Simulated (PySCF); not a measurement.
PySCF input for H₇Si₃, SMILES [SiH2][SiH2][SiH3], multiplicity 2, M06-2X/def2-TZVPD. Geometry optimised at ωB97X-D3(BJ)/def2-SVP. The isomer is the one that the SMILES or the coordinates give; other isomers of the formula were not compared.

```python
import numpy as np
from pyscf import gto, scf, dft, lo
from pyscf.data import radii
from pyscf.prop.polarizability import uks as pol

mol = gto.M(
    atom='''
    Si    1.88178429    0.54223013    0.08584332
    Si    0.07361507   -0.82609080   -0.40559891
    Si   -1.83938493    0.26386181    0.36855919
    H     3.21953885    0.01745083   -0.32105737
    H     1.70549007    1.94056564   -0.40985725
    H    -0.04538146   -1.08932597   -1.87412167
    H     0.24499808   -2.13340257    0.29570107
    H    -3.07464753   -0.51732124    0.06694767
    H    -1.94020358    1.60235941   -0.28540816
    H    -1.73399661    0.45965781    1.84454518
    ''',
    basis='def2-TZVPD',
    charge=0,
    spin=1,
    max_memory=1600,
    verbose=4,
)
mf = dft.UKS(mol, xc='m06-2x').density_fit(auxbasis='def2-universal-jkfit')
mf.grids.level = 4
mf.conv_tol = 1e-10
mf.max_cycle = 100
mf.kernel()
fine, coarse = mf.grids, dft.Grids(mol).set(level=1).build(with_non0tab=True)
for _ in range(3):  # follow internal instabilities
    mf.grids = coarse
    mo, _, stable, _ = mf.stability(return_status=True, nroots=4)
    mf.grids = fine
    if stable:
        break
    mf.kernel(mf.make_rdm1(mo, mf.mo_occ))
mf.analyze()

# [left out here: the lines that compute and print the populations, bond orders, multipoles, ESP charges and polarizability]
```

Output:

```
PySCF version 2.14.0

[INPUT] verbose = 4
[INPUT] num. atoms = 10
[INPUT] num. electrons = 49
[INPUT] charge = 0
[INPUT] spin (= nelec alpha-beta = 2S) = 1
[INPUT] symmetry False subgroup None
[INPUT] Mole.unit = angstrom
[INPUT] Symbol           X                Y                Z      unit          X                Y                Z       unit  Magmom
[INPUT]  1 Si     1.881784290000   0.542230130000   0.085843320000 AA    3.556056933609   1.024666442187   0.162220364423 Bohr   0.0
[INPUT]  2 Si     0.073615070000  -0.826090800000  -0.405598910000 AA    0.139112320941  -1.561085366023  -0.766470856322 Bohr   0.0
[INPUT]  3 Si    -1.839384930000   0.263861810000   0.368559190000 AA   -3.475933755352   0.498626555632   0.696475929792 Bohr   0.0
[INPUT]  4 H      3.219538850000   0.017450830000  -0.321057370000 AA    6.084046673897   0.032977289346  -0.606710499573 Bohr   0.0
[INPUT]  5 H      1.705490070000   1.940565640000  -0.409857250000 AA    3.222909140465   3.667137586341  -0.774517952667 Bohr   0.0
[INPUT]  6 H     -0.045381460000  -1.089325970000  -1.874121670000 AA   -0.085758530533  -2.058527743676  -3.541576680413 Bohr   0.0
[INPUT]  7 H      0.244998080000  -2.133402570000   0.295701070000 AA    0.462979272244  -4.031546570743   0.558794037041 Bohr   0.0
[INPUT]  8 H     -3.074647530000  -0.517321240000   0.066947670000 AA   -5.810241761270  -0.977595462020   0.126512760978 Bohr   0.0
[INPUT]  9 H     -1.940203580000   1.602359410000  -0.285408160000 AA   -3.666453392101   3.028020438020  -0.539343256116 Bohr   0.0
[INPUT] 10 H     -1.733996610000   0.459657810000   1.844545180000 AA   -3.276778693824   0.868627371917   3.485685214587 Bohr   0.0

nuclear repulsion = 184.066570073688
number of shells = 80
number of NR pGTOs = 284
number of NR cGTOs = 192
basis = def2-TZVPD
ecp = {}


******** <class 'pyscf.df.df_jk.DFUKS'> ********
method = DFUKS
initial guess = minao
damping factor = 0
level_shift factor = 0
DIIS = <class 'pyscf.scf.diis.CDIIS'>
[...]
 ** Mulliken pop       alpha | beta **
pop of  0 Si 1s        0.99999 | 0.99999
pop of  0 Si 2s        0.99985 | 0.99983
pop of  0 Si 3s        0.67006 | 0.54662
pop of  0 Si 4s        0.00224 | 0.00130
pop of  0 Si 5s        0.00010 | 0.00009
pop of  0 Si 6s        0.00007 | 0.00006
pop of  0 Si 2px       0.99997 | 0.99997
pop of  0 Si 2py       0.99997 | 0.99997
pop of  0 Si 2pz       0.99997 | 0.99994
pop of  0 Si 3px       0.45070 | 0.42993
pop of  0 Si 3py       0.44519 | 0.41988
pop of  0 Si 3pz       0.84540 | 0.02467
pop of  0 Si 4px       0.00339 | 0.00254
pop of  0 Si 4py       0.00381 | 0.00278
pop of  0 Si 4pz       0.00132 | 0.00083
pop of  0 Si 5px       0.00015 | 0.00021
pop of  0 Si 5py       0.00016 | 0.00022
pop of  0 Si 5pz       0.00013 | 0.00006
pop of  0 Si 6px       0.00001 | 0.00001
pop of  0 Si 6py       0.00001 | 0.00001
pop of  0 Si 6pz       0.00001 | 0.00000
pop of  0 Si 3dxy      0.00331 | 0.00390
pop of  0 Si 3dyz      0.00174 | 0.00197
pop of  0 Si 3dz^2     0.00208 | 0.00210
pop of  0 Si 3dxz      0.00148 | 0.00138
pop of  0 Si 3dx2-y2    0.00199 | 0.00247
pop of  0 Si 4dxy      0.00040 | 0.00046
pop of  0 Si 4dyz      0.00022 | 0.00035
pop of  0 Si 4dz^2     0.00015 | 0.00031
pop of  0 Si 4dxz      0.00032 | 0.00039
pop of  0 Si 4dx2-y2    0.00146 | 0.00134
pop of  0 Si 5dxy      0.00011 | 0.00012
pop of  0 Si 5dyz      0.00007 | 0.00006
pop of  0 Si 5dz^2     0.00017 | 0.00001
pop of  0 Si 5dxz      0.00009 | 0.00005
pop of  0 Si 5dx2-y2    0.00012 | 0.00016
pop of  0 Si 4f-3      0.00035 | 0.00039
pop of  0 Si 4f-2      0.00005 | 0.00001
pop of  0 Si 4f-1      0.00003 | 0.00006
pop of  0 Si 4f+0      0.00021 | 0.00017
pop of  0 Si 4f+1      0.00007 | 0.00010
pop of  0 Si 4f+2      0.00007 | 0.00007
pop of  0 Si 4f+3      0.00008 | 0.00009
pop of  1 Si 1s        0.99999 | 0.99999
pop of  1 Si 2s        0.99985 | 0.99985
pop of  1 Si 3s        0.55879 | 0.55819
pop of  1 Si 4s        0.00130 | 0.00113
pop of  1 Si 5s        0.00029 | 0.00020
pop of  1 Si 6s        0.00010 | 0.00006
pop of  1 Si 2px       0.99996 | 0.99996
pop of  1 Si 2py       0.99997 | 0.99997
pop of  1 Si 2pz       0.99997 | 0.99997
pop of  1 Si 3px       0.46086 | 0.45786
pop of  1 Si 3py       0.44859 | 0.44200
pop of  1 Si 3pz       0.43535 | 0.44525
pop of  1 Si 4px       0.00221 | 0.00228
pop of  1 Si 4py       0.00248 | 0.00250
pop of  1 Si 4pz       0.00259 | 0.00217
pop of  1 Si 5px       0.00006 | 0.00005
pop of  1 Si 5py       0.00010 | 0.00009
pop of  1 Si 5pz       0.00017 | 0.00014
pop of  1 Si 6px       0.00000 | 0.00000
pop of  1 Si 6py       0.00001 | 0.00001
pop of  1 Si 6pz       0.00001 | 0.00001
pop of  1 Si 3dxy      0.00370 | 0.00389
pop of  1 Si 3dyz      0.00340 | 0.00299
pop of  1 Si 3dz^2     0.00458 | 0.00366
pop of  1 Si 3dxz      0.00204 | 0.00132
pop of  1 Si 3dx2-y2    0.00105 | 0.00118
pop of  1 Si 4dxy      0.00037 | 0.00040
pop of  1 Si 4dyz      0.00057 | 0.00060
pop of  1 Si 4dz^2     0.00088 | 0.00083
pop of  1 Si 4dxz      0.00041 | 0.00039
pop of  1 Si 4dx2-y2    0.00109 | 0.00104
pop of  1 Si 5dxy      0.00014 | 0.00011
pop of  1 Si 5dyz      0.00014 | 0.00008
pop of  1 Si 5dz^2     0.00026 | 0.00011
pop of  1 Si 5dxz      0.00009 | 0.00008
pop of  1 Si 5dx2-y2    0.00017 | 0.00013
pop of  1 Si 4f-3      0.00050 | 0.00054
pop of  1 Si 4f-2      0.00005 | 0.00005
pop of  1 Si 4f-1      0.00016 | 0.00010
pop of  1 Si 4f+0      0.00061 | 0.00054
pop of  1 Si 4f+1      0.00007 | 0.00005
pop of  1 Si 4f+2      0.00012 | 0.00010
pop of  1 Si 4f+3      0.00008 | 0.00008
pop of  2 Si 1s        0.99999 | 0.99999
pop of  2 Si 2s        0.99984 | 0.99984
pop of  2 Si 3s        0.55192 | 0.55226
pop of  2 Si 4s        0.00145 | 0.00140
pop of  2 Si 5s        0.00016 | 0.00012
pop of  2 Si 6s        0.00007 | 0.00005
pop of  2 Si 2px       0.99996 | 0.99996
pop of  2 Si 2py       0.99997 | 0.99997
pop of  2 Si 2pz       0.99997 | 0.99997
pop of  2 Si 3px       0.43746 | 0.43900
pop of  2 Si 3py       0.42897 | 0.42998
pop of  2 Si 3pz       0.42602 | 0.42659
pop of  2 Si 4px       0.00276 | 0.00267
pop of  2 Si 4py       0.00301 | 0.00297
pop of  2 Si 4pz       0.00311 | 0.00299
pop of  2 Si 5px       0.00015 | 0.00014
pop of  2 Si 5py       0.00018 | 0.00019
pop of  2 Si 5pz       0.00016 | 0.00017
pop of  2 Si 6px       0.00001 | 0.00001
pop of  2 Si 6py       0.00001 | 0.00001
pop of  2 Si 6pz       0.00001 | 0.00001
pop of  2 Si 3dxy      0.00340 | 0.00347
pop of  2 Si 3dyz      0.00244 | 0.00244
pop of  2 Si 3dz^2     0.00410 | 0.00409
pop of  2 Si 3dxz      0.00156 | 0.00143
pop of  2 Si 3dx2-y2    0.00220 | 0.00219
pop of  2 Si 4dxy      0.00079 | 0.00078
pop of  2 Si 4dyz      0.00047 | 0.00045
pop of  2 Si 4dz^2     0.00105 | 0.00101
pop of  2 Si 4dxz      0.00034 | 0.00031
pop of  2 Si 4dx2-y2    0.00096 | 0.00089
pop of  2 Si 5dxy      0.00015 | 0.00012
pop of  2 Si 5dyz      0.00009 | 0.00009
pop of  2 Si 5dz^2     0.00016 | 0.00016
pop of  2 Si 5dxz      0.00005 | 0.00004
pop of  2 Si 5dx2-y2    0.00011 | 0.00011
pop of  2 Si 4f-3      0.00046 | 0.00047
pop of  2 Si 4f-2      0.00005 | 0.00005
pop of  2 Si 4f-1      0.00006 | 0.00005
pop of  2 Si 4f+0      0.00055 | 0.00052
pop of  2 Si 4f+1      0.00004 | 0.00004
pop of  2 Si 4f+2      0.00009 | 0.00008
pop of  2 Si 4f+3      0.00004 | 0.00003
pop of  3 H 1s        0.52007 | 0.53288
pop of  3 H 2s        0.00151 | 0.00143
pop of  3 H 3s        0.00020 | 0.00015
pop of  3 H 2px       0.00139 | 0.00140
pop of  3 H 2py       0.00040 | 0.00042
pop of  3 H 2pz       0.00007 | 0.00019
pop of  3 H 3px       0.00016 | 0.00023
pop of  3 H 3py       0.00049 | 0.00044
pop of  3 H 3pz       0.00013 | 0.00015
pop of  4 H 1s        0.52132 | 0.53540
pop of  4 H 2s        0.00139 | 0.00134
pop of  4 H 3s        0.00024 | 0.00018
pop of  4 H 2px       0.00025 | 0.00025
pop of  4 H 2py       0.00158 | 0.00158
pop of  4 H 2pz       0.00012 | 0.00024
pop of  4 H 3px       0.00049 | 0.00044
pop of  4 H 3py       0.00012 | 0.00020
pop of  4 H 3pz       0.00015 | 0.00017
pop of  5 H 1s        0.54827 | 0.51308
pop of  5 H 2s        0.00152 | 0.00122
pop of  5 H 3s        0.00048 | 0.00017
pop of  5 H 2px       0.00022 | 0.00022
pop of  5 H 2py       0.00032 | 0.00037
pop of  5 H 2pz       0.00161 | 0.00143
pop of  5 H 3px       0.00041 | 0.00044
pop of  5 H 3py       0.00041 | 0.00043
pop of  5 H 3pz       0.00037 | 0.00019
pop of  6 H 1s        0.52874 | 0.53033
pop of  6 H 2s        0.00132 | 0.00128
pop of  6 H 3s        0.00023 | 0.00021
pop of  6 H 2px       0.00023 | 0.00018
pop of  6 H 2py       0.00135 | 0.00137
pop of  6 H 2pz       0.00054 | 0.00049
pop of  6 H 3px       0.00048 | 0.00045
pop of  6 H 3py       0.00022 | 0.00016
pop of  6 H 3pz       0.00049 | 0.00048
pop of  7 H 1s        0.53333 | 0.53409
pop of  7 H 2s        0.00139 | 0.00139
pop of  7 H 3s        0.00021 | 0.00021
pop of  7 H 2px       0.00127 | 0.00125
pop of  7 H 2py       0.00057 | 0.00056
pop of  7 H 2pz       0.00030 | 0.00029
pop of  7 H 3px       0.00022 | 0.00023
pop of  7 H 3py       0.00041 | 0.00042
pop of  7 H 3pz       0.00041 | 0.00040
pop of  8 H 1s        0.53547 | 0.53500
pop of  8 H 2s        0.00131 | 0.00130
pop of  8 H 3s        0.00024 | 0.00024
pop of  8 H 2px       0.00023 | 0.00023
pop of  8 H 2py       0.00147 | 0.00147
pop of  8 H 2pz       0.00048 | 0.00048
pop of  8 H 3px       0.00038 | 0.00039
pop of  8 H 3py       0.00023 | 0.00023
pop of  8 H 3pz       0.00041 | 0.00041
pop of  9 H 1s        0.53488 | 0.53510
pop of  9 H 2s        0.00136 | 0.00130
pop of  9 H 3s        0.00024 | 0.00024
pop of  9 H 2px       0.00025 | 0.00020
pop of  9 H 2py       0.00027 | 0.00026
pop of  9 H 2pz       0.00174 | 0.00171
pop of  9 H 3px       0.00052 | 0.00044
pop of  9 H 3py       0.00038 | 0.00038
pop of  9 H 3pz       0.00021 | 0.00023
In total            25.00000 | 24.00000
 [note: PySCF takes these on meta-Lowdin orbitals]
 ** Mulliken atomic charges   ( Nelec_alpha | Nelec_beta ) **
charge of  0Si =      0.11805  (     7.43708      6.44488 )
charge of  1Si =      0.13696  (     6.93311      6.92993 )
charge of  2Si =      0.24852  (     6.87435      6.87712 )
charge of  3H =     -0.06172  (     0.52442      0.53730 )
charge of  4H =     -0.06547  (     0.52565      0.53982 )
charge of  5H =     -0.07115  (     0.55360      0.51754 )
charge of  6H =     -0.06856  (     0.53361      0.53495 )
charge of  7H =     -0.07695  (     0.53810      0.53885 )
charge of  8H =     -0.07998  (     0.54022      0.53975 )
charge of  9H =     -0.07970  (     0.53985      0.53986 )
Dipole moment(X, Y, Z, Debye): -0.05386, -0.12606,  0.00940
Mulliken charges [-0.0379  0.0588  0.106   0.0069  0.0168 -0.0251 -0.0227 -0.047  -0.0279
 -0.0279] spin [ 8.202e-01  5.210e-02  2.000e-04  5.030e-02  4.300e-02  2.830e-02
 -8.000e-04 -1.200e-03  2.100e-03  5.700e-03]
lowdin charges [ 0.4098  0.142   0.3609 -0.1692 -0.157  -0.1183 -0.1171 -0.1238 -0.1136
 -0.114 ] spin [ 7.204e-01  1.219e-01  2.900e-03  6.500e-02  6.350e-02  2.730e-02
 -2.000e-03 -8.000e-04  6.000e-04  1.100e-03]
meta_lowdin charges [ 0.118   0.137   0.2485 -0.0617 -0.0655 -0.0711 -0.0686 -0.077  -0.08
 -0.0797] spin [ 9.922e-01  3.200e-03 -2.800e-03 -1.290e-02 -1.420e-02  3.610e-02
 -1.300e-03 -7.000e-04  5.000e-04 -0.000e+00]
bond order Si1-Si2: Mayer 0.948, Wiberg (Lowdin) 1.225
bond order Si1-Si3: Mayer 0.005, Wiberg (Lowdin) 0.210
bond order Si2-Si3: Mayer 0.877, Wiberg (Lowdin) 1.067
bond order Si1-H4: Mayer 0.969, Wiberg (Lowdin) 1.081
bond order Si2-H4: Mayer 0.005, Wiberg (Lowdin) 0.167
bond order Si1-H5: Mayer 0.941, Wiberg (Lowdin) 1.066
bond order Si2-H5: Mayer 0.013, Wiberg (Lowdin) 0.169
bond order H4-H5: Mayer 0.005, Wiberg (Lowdin) 0.144
bond order Si1-H6: Mayer 0.022, Wiberg (Lowdin) 0.148
bond order Si2-H6: Mayer 0.938, Wiberg (Lowdin) 0.950
bond order Si3-H6: Mayer 0.002, Wiberg (Lowdin) 0.137
bond order Si1-H7: Mayer 0.007, Wiberg (Lowdin) 0.146
bond order Si2-H7: Mayer 0.961, Wiberg (Lowdin) 0.951
bond order Si3-H7: Mayer 0.000, Wiberg (Lowdin) 0.137
bond order H6-H7: Mayer 0.008, Wiberg (Lowdin) 0.119
bond order Si2-H8: Mayer -0.004, Wiberg (Lowdin) 0.138
bond order Si3-H8: Mayer 0.981, Wiberg (Lowdin) 0.969
bond order Si2-H9: Mayer 0.008, Wiberg (Lowdin) 0.142
bond order Si3-H9: Mayer 0.955, Wiberg (Lowdin) 0.957
bond order H8-H9: Mayer 0.010, Wiberg (Lowdin) 0.121
bond order Si2-H10: Mayer 0.008, Wiberg (Lowdin) 0.142
bond order Si3-H10: Mayer 0.954, Wiberg (Lowdin) 0.957
bond order H8-H10: Mayer 0.009, Wiberg (Lowdin) 0.121
bond order H9-H10: Mayer 0.005, Wiberg (Lowdin) 0.118
dipole / D [-0.0539 -0.1261  0.0094] traceless quadrupole (Buckingham) / D A [[-0.1793 -0.0023  0.4158]
 [-0.0023  0.159  -0.2011]
 [ 0.4158 -0.2011  0.0203]]
ESP charges [-0.0308  0.091   0.077   0.0009 -0.0016 -0.031  -0.0245 -0.0268 -0.0262
 -0.028 ]
Isotropic polarizability 96.3108947672
Polarizability anisotropy 31.4601798565
 [note: both in bohr^3; PySCF forms this anisotropy from the diagonal elements only, in the input frame. It leaves out xy = 3.88, xz = -2.04 and yz = 4.42, so the rotation-invariant anisotropy is larger]
```

The run converged.

Cost: roughly 13 core-minutes.
